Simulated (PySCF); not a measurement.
Two species compared at the same levels of theory.

First species: C₇H₇NOS.
Z-matrix (Å and degrees, PBE0-D3(BJ)/def2-SVP geometry), rows numbered from 1:
```
O 
C   1  1.4102
C   2  1.4975  1  111.75
C   3  1.3720  2  127.62  1  -144.38
S   4  1.7397  3  113.93  2  -178.10
C   5  1.7301  4   91.22  3    -0.60
C   6  1.4213  5  141.99  4  -179.37
C   7  1.3833  6  105.65  5   179.54
N   8  1.3717  7  109.74  6     0.24
C   9  1.3651  8  108.75  7    -0.29
H   1  0.9641  2  107.42  3    60.24
H   2  1.1032  1  105.51  3   119.51
H   2  1.1061  1  112.28  3  -124.73
H   4  1.0900  3  126.96  2     1.44
H   7  1.0871  6  128.49  5    -0.30
H   8  1.0881  7  129.32  6  -179.61
H   9  1.0107  8  127.27  7  -177.20
```

Second species: C5H10N2Si.
SMILES with atom numbers: `[CH:1]#[C:2][Si@H:3]1[NH:4][CH2:5][CH2:6][N:7]1[CH3:8]` (hydrogens: H9 on C1; H10 on Si3; H11 on N4; H12, H13 on C5; H14, H15 on C6; H16, H17, H18 on C8)

Levels: wB97X-D/def2-SVPD for HOMO energy, LUMO energy, HOMO–LUMO gap and static isotropic polarisability; TDDFT wB97X-D/def2-SVPD for lowest singlet excitation. Geometries: PBE0-D3(BJ)/def2-SVP. All species are isolated and taken at one optimised geometry, non-relativistic unless stated. Electronic properties by PySCF.

Dipoles, sizes and rotational constants follow the conformer. The torsions of the flexible species, by atom-mapped SMILES:
- `[OH:1][CH2:2][c:3]1[cH:4][s:5][c:6]2[cH:7][cH:8][nH:9][c:10]12`: O1–C2–C3–C4 -144°, H–O1–C2–C3 60°

The conformers of `C#C[Si@H]1NCCN1C` aren't listed.

Question: Which has the higher S1 energy?

Answer: The second: 5.37 eV against 5.15 eV, a difference of 0.22 eV.

Question: Which has the higher LUMO energy?

Answer: The second: 1.46 eV against 1.32 eV, a difference of 0.14 eV.

Question: Which of the two has the higher static isotropic polarisability, and by how much?

Answer: The first: 109.5 au against 96.4 au, a difference of 13.1 au.

Question: Which of the two has the higher HOMO energy, and by how much?

Answer: The first: -7.60 eV against -8.08 eV, a difference of 0.48 eV.

Question: Which of the two has the higher HOMO–LUMO gap, and by how much?

Answer: The second: 9.54 eV against 8.92 eV, a difference of 0.62 eV.

On the first: S1 lies 3.77 eV below the HOMO–LUMO gap; its leading configuration is HOMO→LUMO, weight 0.92. The principal polarisabilities are 70.0, 123.0 and 135.5 au; their mean is the isotropic value.

On the second: No computed singlet falls in the visible range (750 to 380 nm, 1.65 to 3.26 eV); S1 lies 2.11 eV above its blue end. S1 lies 4.17 eV below the HOMO–LUMO gap; its leading configuration is HOMO→LUMO, weight 0.92.

Of two timed runs behind this (TDDFT wB97X-D/def2-SVPD; inputs of 17 to 18 atoms), the shorter took 93 s of wall time and the longer 3.5 min, on one thread (processor not recorded).
